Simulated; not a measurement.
A set of 12 reactions (redistribution), with CCSD(T)/CBS values in kJ/mol:

```json
{"reaction": "`C[CH2][Al]([F])[Cl]` + `Cl[Si]Br` → `C[CH2][Al]([Cl])[Br]` + `F[Si]Cl`", "ΔE": "-23.8"}
{"reaction": "`OC(Cl)[O][SbH2]` + `CC[SiH2][SiH3]` → `CC[SiH2][SbH2]` + `OC(Cl)O[SiH3]`", "ΔE": "-115.2"}
{"reaction": "`[CH3][Ga]([CH3])[SiH3]` + `COBCl` → `[CH3][Ga]([CH3])[BH]Cl` + `CO[SiH3]`", "ΔE": "92.3"}
{"reaction": "`[CH3][Ga]([CH3])[SiH3]` + `CN(C)N[SiH3]` → `CN(C)[NH][Ga]([CH3])[CH3]` + `[SiH3][SiH3]`", "ΔE": "-1.6"}
{"reaction": "`CO[SiH2]CCl` + `BC[CH2][SbH2]` → `ClC[SiH2][SbH2]` + `BCCOC`", "ΔE": "95.7"}
{"reaction": "`[OH][Ge][N]([SiH3])[SiH3]` + `[NH2][Zn][Br]` → `[OH][Ge][Br]` + `[NH2][Zn][N]([SiH3])[SiH3]`", "ΔE": "43.3"}
{"reaction": "`[CH3][AlH][Zn][CH3]` + `C[O][AlH][F]` → `[CH3][AlH][AlH][F]` + `C[O][Zn][CH3]`", "ΔE": "118.2"}
{"reaction": "`CO[SiH2]CCl` + `Cl[SiH2][NH][GeH3]` → `CO[SiH2][NH][GeH3]` + `ClC[SiH2]Cl`", "ΔE": "0.0"}
{"reaction": "`[SiH3]P[NH][GaH2]` + `[CH3][GaH][SiH3]` → `[SiH3][PH][GaH][SiH3]` + `C[NH][GaH2]`", "ΔE": "-25.3"}
{"reaction": "`NCO[SiH2][AlH2]` + `OCBCl` → `OC[BH][AlH2]` + `NCO[SiH2]Cl`", "ΔE": "12.6"}
{"reaction": "`Cl[SiH2]C#[C][GeH3]` + `O[SiH2]S[SiH](F)F` → `F[SiH](F)S[SiH2]Cl` + `O[SiH2]C#[C][GeH3]`", "ΔE": "5.2"}
{"reaction": "`[NH2][In]([OH])[BH]S` + `FC[SiH2]Br` → `FC[SiH2]BS` + `[NH2][In]([OH])[Br]`", "ΔE": "-20.1"}
```

Program: an electronic-structure code. Geometries: PBE0-D4/def2-TZVP. ΔE: electronic, gas phase. CBS: MP2 limit from def2 TZ/QZ plus the TZ coupled-cluster correction, frozen cores. This one scheme is used for every species. DFT in def2-TZVPP. B3LYP here is the variant with VWN-RPA as its local correlation; programs differ in this. Elements past krypton have def2 core potentials. For Br, Ga, Ge, In, Sb outer-core shells are correlated without core-valence functions, which leaves a few kJ/mol of doubt a bond. Scalar relativity is left out up to krypton. One conformer a species, not always the lowest.

Problem. Give the mean, mean absolute and largest difference (level minus CCSD(T)/CBS, kJ/mol) for: PBE-D4, r2SCAN-D4, PBE0-D4, B3LYP-D4, B2PLYP, r2SCAN, B3LYP, MP2/def2-TZVPP, CCSD(T)/def2-TZVPP, HF/def2-QZVPP, MP2/def2-QZVPP, SCS-MP2/def2-QZVPP, HF/CBS(def2), MP2/CBS(def2). (Estimate.)

Solution. Computed: 
| level | mean | mean absolute | largest |
| --- | --- | --- | --- |
| PBE-D4 | 0.3 | 9.4 | -20.9 |
| r2SCAN-D4 | -0.1 | 5.1 | -11.1 |
| PBE0-D4 | -0.5 | 6.4 | -18.8 |
| B3LYP-D4 | 1.1 | 4.8 | -9.9 |
| B2PLYP | 0.2 | 2.8 | -10.5 |
| r2SCAN | -0.1 | 5.3 | -11.6 |
| B3LYP | 0.3 | 5.3 | -14.8 |
| MP2/def2-TZVPP | 0.2 | 3.4 | -10.3 |
| CCSD(T)/def2-TZVPP | -0.2 | 1.8 | -4.5 |
| HF/def2-QZVPP | -2.4 | 8.4 | -17.6 |
| MP2/def2-QZVPP | 0.4 | 3.2 | -9.9 |
| SCS-MP2/def2-QZVPP | 0.0 | 3.4 | 8.6 |
| HF/CBS(def2) | -2.4 | 8.4 | 17.6 |
| MP2/CBS(def2) | 0.4 | 3.4 | -10.5 |

The largest T1 diagnostic in the set is 0.017, for `[NH2][In]([OH])[BH]S` (customary mark 0.02).

CCSD(T)/CBS is a level of theory with its own doubt, and the functionals carry their triple-zeta basis error, so these figures describe this set and don't rank the functionals.

Wall-clock times of runs on species here (3 to 20 atoms): PBE-D4/def2-TZVPP single point (46 runs), 0.85 to 9 s each on 2 to 4 threads, plus one NVIDIA H100 GPU for 2 of the runs; B3LYP-D4/def2-TZVPP single point (46 runs), 1.2 to 15 s each on 2 to 4 threads, plus one NVIDIA H100 GPU for 2 of the runs; r2SCAN-D4/def2-TZVPP single point (46 runs), 1.6 to 17 s each on 2 to 4 threads, plus one NVIDIA H100 GPU for 2 of the runs; MP2/def2-QZVPP single point (39 runs), 7 to 51 s each on 2 to 4 threads, plus one NVIDIA H100 GPU for 3 of the runs; PBE0-D4/def2-TZVP relaxation (46 runs), 6 s to 5.3 min each on 2 to 4 threads, plus one NVIDIA H100 GPU for 4 of the runs; PBE0-D4/def2-TZVP vibrational analysis (39 runs), 9.5 s to 5.9 min each on 2 to 4 threads, plus one NVIDIA H100 GPU for 2 of the runs. They ran on various AMD EPYC, Arm Neoverse and Intel Xeon processors (where recorded). Some hosts and some GPUs were shared, so the times are rough. The program was a development build.
